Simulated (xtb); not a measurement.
xtb input (GFN2-xTB):

```bash
xtb mol.xyz --gfn 2 --ohess tight --chrg 0 --uhf 0
```
mol.xyz:
```
2

Hf     0.04489089    -0.06023553    -0.89501237
O     -0.04365853    -0.00301458     0.84632625
```

Output:

```
-----------------------------------------------------------
     |                   =====================                   |
     |                           x T B                           |
     |                   =====================                   |
     |                         S. Grimme                         |
     |          Mulliken Center for Theoretical Chemistry        |
     |                    University of Bonn                     |
      -----------------------------------------------------------

   xtb is free software: you can redistribute it and/or modify it under
   the terms of the GNU Lesser General Public License as published by
   the Free Software Foundation, either version 3 of the License, or
   (at your option) any later version.

   xtb is distributed in the hope that it will be useful,
   but WITHOUT ANY WARRANTY; without even the implied warranty of
   MERCHANTABILITY or FITNESS FOR A PARTICULAR PURPOSE.  See the
   GNU Lesser General Public License for more details.

   Cite this work as:
   * C. Bannwarth, E. Caldeweyher, S. Ehlert, A. Hansen, P. Pracht,
     J. Seibert, S. Spicher, S. Grimme, WIREs Comput. Mol. Sci., 2020, 11,
     e01493. DOI: 10.1002/wcms.1493

   for GFN2-xTB:
   * C. Bannwarth, S. Ehlert and S. Grimme., J. Chem. Theory Comput., 2019,
     15, 1652-1671. DOI: 10.1021/acs.jctc.8b01176
   for GFN1-xTB:
   * S. Grimme, C. Bannwarth, P. Shushkov, J. Chem. Theory Comput., 2017,
     13, 1989-2009. DOI: 10.1021/acs.jctc.7b00118
   for GFN0-xTB:
   * P. Pracht, E. Caldeweyher, S. Ehlert, S. Grimme, ChemRxiv, 2019, preprint.
     DOI: 10.26434/chemrxiv.8326202.v1
   for GFN-FF:
   * S. Spicher and S. Grimme, Angew. Chem. Int. Ed., 2020, 59, 15665-15673.
     DOI: 10.1002/anie.202004239

   for ALPB and GBSA implicit solvation:
   * S. Ehlert, M. Stahn, S. Spicher, S. Grimme, J. Chem. Theory Comput.,
     2021, 17, 4250-4261. DOI: 10.1021/acs.jctc.1c00471

   for ddCOSMO and CPCM-X implicit solvation:
   * M. Stahn, S. Ehlert, S. Grimme, J. Phys. Chem. A,
     2023, XX, XXXX-XXXX. DOI: 10.1021/acs.jpca.3c04382

   for DFT-D4:
   * E. Caldeweyher, C. Bannwarth and S. Grimme, J. Chem. Phys., 2017,
     147, 034112. DOI: 10.1063/1.4993215
   * E. Caldeweyher, S. Ehlert, A. Hansen, H. Neugebauer, S. Spicher,
     C. Bannwarth and S. Grimme, J. Chem. Phys., 2019, 150, 154122.
     DOI: 10.1063/1.5090222
   * E. Caldeweyher, J.-M. Mewes, S. Ehlert and S. Grimme, Phys. Chem. Chem. Phys.
     2020, 22, 8499-8512. DOI: 10.1039/D0CP00502A

   for sTDA-xTB:
   * S. Grimme and C. Bannwarth, J. Chem. Phys., 2016, 145, 054103.
     DOI: 10.1063/1.4959605

   in the mass-spec context:
   * V. Asgeirsson, C. Bauer and S. Grimme, Chem. Sci., 2017, 8, 4879.
[...]
Topologies differ in total number of bonds
Writing topology from bond orders to xtbtopo.mol

molecular dipole:
                 x           y           z       tot (Debye)
 q only:        0.079      -0.051      -1.552
   full:        0.147      -0.095      -2.897       7.377
molecular quadrupole (traceless):
                xx          xy          yy          xz          yz          zz
 q only:       -0.074      -0.007      -0.065      -0.008       0.143       0.140
  q+dip:       -2.566      -0.026      -2.560      -0.387       0.507       5.126
   full:       -1.400      -0.020      -1.389      -0.208       0.391       2.789
Molecule has the following symmetry elements: (Cinf) (sigma)
It seems to be the Cinfv point group

           -------------------------------------------------
          |                Geometry Summary                 |
           -------------------------------------------------

      molecular mass/u    :      194.4843836
   center of mass at/Å    :        0.0373101      -0.0553402      -0.7459924
  moments of inertia/u·Å² :       -0.3492870E-16   0.4398069E+02   0.4398069E+02
rotational constants/cm⁻¹ :       -0.4826298E+18   0.3832962E+00   0.3832962E+00

 * 1 selected distances

     #   Z          #   Z                                           value/Å
     0   0          0   0                                         0.0000000 (max)

 * 0 distinct bonds (by element types)

   Z      Z             #   av. dist./Å        max./Å        min./Å

           -------------------------------------------------
          |               Frequency Printout                |
           -------------------------------------------------
 vibrational frequencies (cm⁻¹)
eigval :        0.00     0.00     0.00     0.00     0.00   803.85
 reduced masses (amu)
   1:165.12   2:165.12   3:165.12   4: 29.37   5: 29.37   6: 29.37
 IR intensities (km·mol⁻¹)
   1:  0.00   2:  0.00   3:  0.00   4: 52.29   5: 52.29   6:  7.88
 Raman intensities (Ä⁴*amu⁻¹)
   1:  0.00   2:  0.00   3:  0.00   4:  0.00   5:  0.00   6:  0.00
 output can be read by thermo (or use thermo option).
 writing <g98.out> molden fake output.
 recommended (thermochemical) frequency scaling factor: 1.0
           -------------------------------------------------
          |             Thermodynamic Functions             |
           -------------------------------------------------

cin symmetry found (for desy threshold:  0.10E+00) used in thermo

          ...................................................
          :                      SETUP                      :
          :.................................................:
          :  # frequencies                           1      :
          :  # imaginary freq.                       0      :
          :  linear?                              true      :
          :  only rotor calc.                    false      :
          :  symmetry                              cin      :
          :  rotational number                       1      :
          :  scaling factor                  1.0000000      :
          :  rotor cutoff                   50.0000000 cm⁻¹ :
          :  imag. cutoff                  -20.0000000 cm⁻¹ :
          :.................................................:

    mode    ω/cm⁻¹     T·S(HO)/kcal·mol⁻¹    T·S(FR)/kcal·mol⁻¹   T·S(vib)
   ------------------------------------------------------------------------
   ------------------------------------------------------------------------

   temp. (K)  partition function   enthalpy   heat capacity  entropy
                                   cal/mol     cal/K/mol   cal/K/mol   J/K/mol
 298.15  VIB   1.02                   48.508      0.644      0.204
         ROT   541.                  592.502      1.987     14.493
         INT   552.                  641.009      2.632     14.697
         TR   0.262E+28             1481.254      4.968     41.682
         TOT                        2122.2633     7.5999    56.3786   235.8883

       T/K    H(0)-H(T)+PV         H(T)/Eh          T*S/Eh         G(T)/Eh
   ------------------------------------------------------------------------
    298.15    0.338204E-02    0.521334E-02    0.267873E-01   -0.215740E-01
   ------------------------------------------------------------------------

         :::::::::::::::::::::::::::::::::::::::::::::::::::::
         ::                  THERMODYNAMIC                  ::
         :::::::::::::::::::::::::::::::::::::::::::::::::::::
         :: total free energy          -5.458715131849 Eh   ::
         ::.................................................::
         :: total energy               -5.437141160693 Eh   ::
         :: zero point energy           0.001831302592 Eh   ::
         :: G(RRHO) w/o ZPVE           -0.023405273748 Eh   ::
Note: The following floating-point exceptions are signalling: IEEE_UNDERFLOW_FLAG IEEE_DENORMAL
normal termination of xtb
         :: G(RRHO) contrib.           -0.021573971156 Eh   ::
         :::::::::::::::::::::::::::::::::::::::::::::::::::::

optimized geometry written to: xtbopt.xyz

           -------------------------------------------------
          | TOTAL ENERGY               -5.437141160693 Eh   |
          | TOTAL ENTHALPY             -5.431927816190 Eh   |
          | TOTAL FREE ENERGY          -5.458715131849 Eh   |
          | GRADIENT NORM               0.000108455608 Eh/α |
          | HOMO-LUMO GAP               1.585224715782 eV   |
           -------------------------------------------------

------------------------------------------------------------------------
------------------------------------------------------------------------
 total:
 SCF:
 ANC optimizer:
 analytical hessian:
```
